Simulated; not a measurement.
Candidate structures and what became of them. InF2. Multiplicity 2 throughout.

Level of theory: PBE/def2-TZVP with def2 ECPs, unrestricted.

```json
[
 {"": "A", "start": "linear", "first stationary point": "saddle of order 2 (D∞h; linear; against the end: sorted bond angles differing by up to 61°)", "final structure": "same bonds, bent, 119°", "point group": "C2v", "ΔE (kcal/mol)": "0.0"},
 {"": "B", "start": "bent 150", "first stationary point": "minimum", "final structure": "same bonds, bent, 119°", "point group": "C2v", "ΔE (kcal/mol)": "0.0"},
 {"": "C", "start": "bent 90", "first stationary point": "minimum", "final structure": "same bonds, bent, 119°", "point group": "C2v", "ΔE (kcal/mol)": "0.0"},
 {"": "D", "start": "bent 120", "first stationary point": "minimum", "final structure": "same bonds, bent, 119°", "point group": "C2v", "ΔE (kcal/mol)": "0.0"}
]
```

A symmetric start tends to keep its symmetry and may stop on a saddle point; such points were followed down their imaginary modes. ΔE is the electronic energy of the final structure above the lowest one found. Bonds are judged by distance (1.2 times the sum of covalent radii, 1.32 for bridging hydrogen, 1.5 where pieces are held stiffly; atoms across a flat four-ring of two O, N, S or halogen bridges, and doubly bridged s-block atoms, are not joined). These are local relaxations, not a global search.
Spin–orbit coupling is left out, which matters for heavy atoms.
